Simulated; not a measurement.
Q: These are the eigenvalues of the occupied orbitals of an atom or ion with whole-number occupations (hartree). Method: scalar-relativistic Kohn-Sham, revPBE, spin-unpolarised, spherical densities, point nucleus; computed with a radial shooting solver on a logarithmic mesh with Libxc functionals.

orbital  eigenvalue
1s        -3846.233
2s        -719.2462
2p        -608.0876
3s        -189.5514
3p        -158.3304
3d        -129.5163
4s        -57.44687
4p        -47.19910
4d        -36.29717
4f        -24.51869
5s        -22.56718
5p        -19.20768
5d        -15.38078

Which element is it, and in what charge state? The configuration may be excited.

A: Z = 88, radium, charge +19: Ra19+ in [Xe] 4f14 5d1. The list shows which subshells hold electrons but not how many an open one holds; the 1s level, -3846.2 hartree, gives Z - s = 87.7 by -(Z - s)^2/2, which with screening and relativity narrows Z to a few neighbours, and the depths of the outer levels then fix element, charge and occupations together.

Cost: the calculation behind this took 0.17 s of wall time on one thread (processor not recorded).
